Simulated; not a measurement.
All-electron atom: Rg in [Rn] 5f14 6d10 7s1 (a chosen configuration; the ground configuration is not known). Method: Dirac Kohn-Sham, exchange-only PBE, spin-unpolarised, spherical densities, finite nucleus; Fermi nuclear charge, rms radius 6.05 fm (estimated from 0.836 A^(1/3) + 0.57 fm); computed with a radial shooting solver on a logarithmic mesh with Libxc functionals. Some entries of the table are withheld. Estimate them.

| orbital | occ. | eigenvalue (eV) | <r> (bohr) | <r^2> (bohr^2) |
|---|---|---|---|---|
| 1s1/2 | 2 | -186712.8 | 0.009997 | 0.0001456 |
| 2s1/2 | 2 | -37754.60 | 0.04099 | 0.002070 |
| 2p1/2 | 2 | -36794.20 | 0.03187 | 0.001336 |
| 2p3/2 | 4 | -26495.07 | 0.04508 | 0.002484 |
| 3s1/2 | 2 | -10078.60 | 0.1085 | (1) |
| 3p1/2 | 2 | -9603.092 | 0.1003 | 0.01193 |
| 3p3/2 | 4 | -7119.380 | 0.1239 | 0.01790 |
| 3d3/2 | 4 | -6366.597 | 0.1056 | 0.01311 |
| 3d5/2 | 6 | -5937.097 | 0.1120 | 0.01463 |
| 4s1/2 | 2 | -2854.223 | 0.2330 | 0.06154 |
| 4p1/2 | 2 | -2621.026 | 0.2284 | 0.05969 |
| 4p3/2 | 4 | -1916.508 | 0.2715 | 0.08384 |
| 4d3/2 | 4 | -1551.678 | 0.2630 | (2) |
| 4d5/2 | 6 | -1436.731 | 0.2745 | (3) |
| 4f5/2 | 6 | -957.6001 | 0.2540 | 0.07447 |
| 4f7/2 | 8 | -923.9269 | 0.2593 | 0.07750 |
| 5s1/2 | 2 | -725.9265 | 0.4622 | 0.2392 |
| 5p1/2 | 2 | (4) | 0.4699 | 0.2484 |
| 5p3/2 | 4 | (5) | 0.5552 | 0.3461 |
| 5d3/2 | 4 | -270.5481 | 0.5888 | 0.3930 |
| 5d5/2 | 6 | -242.0920 | 0.6147 | 0.4281 |
| 6s1/2 | 2 | -123.7839 | 0.9545 | 1.016 |
| 6p1/2 | 2 | -87.1337 | 1.023 | 1.172 |
| 5f5/2 | 6 | -64.4571 | 0.7235 | 0.6105 |
| 5f7/2 | 8 | -58.6347 | 0.7414 | 0.6415 |
| 6p3/2 | 4 | -47.1993 | 1.267 | 1.802 |
| 7s1/2 | 1 | -7.5900 | (6) | 7.867 |
| 6d3/2 | 4 | -7.2449 | 1.772 | 3.710 |
| 6d5/2 | 6 | -4.5448 | 1.971 | 4.680 |
| 7p1/2 | 0 | -1.8405 | 3.825 | 17.58 |

Answer. 
(1) 3s1/2 <r^2> (bohr^2): 0.01367
(2) 4d3/2 <r^2> (bohr^2): 0.07972
(3) 4d5/2 <r^2> (bohr^2): 0.08662
(4) 5p1/2 eigenvalue (eV): -622.1191
(5) 5p3/2 eigenvalue (eV): -422.2228
(6) 7s1/2 <r> (bohr): 2.620

Run time: the calculation behind this took 0.22 s of wall time on one thread (processor not recorded).
